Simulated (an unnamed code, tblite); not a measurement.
Forces on Mo(CtBu)(OH)3 (C5H12MoO3) at its PBE-D4/def2-SVP geometry. The state is a singlet with charge 0.

In the def2 sets Mo takes a core potential; there is no spin–orbit coupling. The xTB rows come from tblite. The restricted singlet is unstable towards broken spin symmetry in Hartree–Fock (as tested in another run); at PBE0-D4/def2-TZVP this wasn't settled.

GFN1-xTB (tblite), largest force 6.80 eV/Å:

```xyz
21
positions Å, forces eV/Å
Mo   -1.587   -0.752    1.377   -4.613   -2.576    4.281
C    -0.362   -0.159    0.304    4.725    2.425   -4.245
C     0.720    0.313   -0.606   -0.247   -0.096    0.219
C     0.798    1.855   -0.546    0.177    0.458   -0.140
C     2.058   -0.303   -0.135    0.468   -0.075   -0.048
C     0.401   -0.147   -2.046    0.075   -0.044   -0.484
H    -0.155    2.316   -0.878    0.448   -0.300    0.162
H     1.607    2.227   -1.209   -0.421   -0.200    0.361
H     1.007    2.200    0.486   -0.096   -0.228   -0.492
H     2.887    0.032   -0.794   -0.432   -0.184    0.361
H     2.014   -1.410   -0.164   -0.036    0.547   -0.024
H     2.291    0.003    0.904   -0.164   -0.096   -0.517
H    -0.559    0.283   -2.398    0.477   -0.170    0.239
H     0.320   -1.251   -2.099    0.074    0.540    0.084
H     1.203    0.179   -2.742   -0.432   -0.184    0.371
O    -0.652   -0.724    3.056   -1.752   -0.389   -0.719
H    -1.242   -0.972    3.800    0.651    0.205   -0.370
O    -1.950   -2.474    0.606   -0.620    1.152    1.431
H    -2.693   -2.923    1.062    0.583    0.104   -0.503
O    -3.055    0.456    1.294    1.474   -0.430   -0.473
H    -3.051    1.249    0.728   -0.340   -0.459    0.505
```

GFN2-xTB (tblite), largest force 6.70 eV/Å:

```
Mo -3.378 -2.252 3.395
C 4.700 2.340 -4.170
C -0.650 -0.289 0.561
C 0.101 0.400 -0.061
C 0.361 -0.104 0.023
C 0.008 -0.077 -0.395
H 0.543 -0.365 0.208
H -0.479 -0.254 0.401
H -0.147 -0.302 -0.602
H -0.513 -0.188 0.386
H -0.078 0.691 0.003
H -0.250 -0.151 -0.631
H 0.575 -0.237 0.305
H 0.047 0.685 0.140
H -0.473 -0.191 0.444
O -0.901 -0.160 -0.263
H 0.336 0.036 -0.191
O -0.396 0.523 0.695
H 0.331 0.025 -0.205
O 0.478 0.224 -0.412
H -0.216 -0.354 0.370
```

PBE0-D4/def2-TZVP (unnamed code), largest force 0.93 eV/Å:

```
Mo 0.634 0.345 -0.583
C -0.479 -0.245 0.428
C 0.041 0.035 -0.040
C -0.010 0.185 0.031
C 0.143 -0.085 0.068
C -0.061 -0.086 -0.166
H 0.458 -0.245 0.158
H -0.388 -0.219 0.315
H -0.097 -0.179 -0.497
H -0.426 -0.143 0.302
H 0.006 0.541 0.003
H -0.133 -0.136 -0.502
H 0.472 -0.199 0.191
H 0.043 0.538 0.041
H -0.374 -0.145 0.371
O -0.681 -0.214 0.228
H 0.488 0.185 -0.533
O -0.521 0.018 0.545
H 0.574 0.295 -0.374
O 0.302 0.410 -0.449
H 0.012 -0.657 0.461
```

Wall time with 21 atoms in the input: PBE0-D4/def2-TZVP single point in the unnamed code, 30 s on 4 threads, on Arm Neoverse N1. The hosts were shared with other jobs. The unnamed code was a development build.
